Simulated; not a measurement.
The astatine ion At71+, 14 electrons, occupied as [Ne] 3s2 3p2.

Method: scalar-relativistic Kohn-Sham, BLYP, spin-polarised, spherical densities, finite nucleus; open shells are filled with parallel spins first (spin-orbit coupling, left out, can overturn this in heavy ions); Fermi nuclear charge, rms radius 5.5391 fm; computed with a radial shooting solver on a logarithmic mesh with Libxc functionals.

Energy parts (eV):
| part | energy |
|---|---|
| total | -448231.72 |
| kinetic | 531887.73 |
| electron-nucleus | -1010848.19 |
| Hartree | 35821.97 |
| exchange-correlation | -5093.24 |

Orbitals (lengths in bohr, moments of r in powers of bohr; <r^-3> diverges for s and p1/2):
orbital,occ.,eigenvalue (eV),<r^-3>,<r^4>,<1/r>
1s up,1,-102280.3,-,2.946e-07,107.2
1s down,1,-102270.9,-,2.945e-07,107.2
2s up,1,-23516.93,-,0.00003968,25.51
2s down,1,-23509.79,-,0.00003961,25.51
2p up,3,-20962.80,35070,0.00003306,22.11
2p down,3,-20953.03,35060,0.00003301,22.11
3s up,1,-9520.812,-,0.001074,10.24
3s down,1,-9488.273,-,0.001078,10.23
3p up,2,-8777.629,9975,0.001119,9.262
3p down,0,-8745.402,9974,0.001123,9.259

The highest occupied level is 3p up at -8777.6 eV. Summed over all electrons, <r^2> = 0.1434 bohr^2, which gives a Langevin (diamagnetic) susceptibility term of -0.114 x 10^-6 cm^3/mol. The electron density at the nucleus is 3.807e+06 e/bohr^3 (large components only).

The calculation behind this took 0.11 s on one thread (processor not recorded).
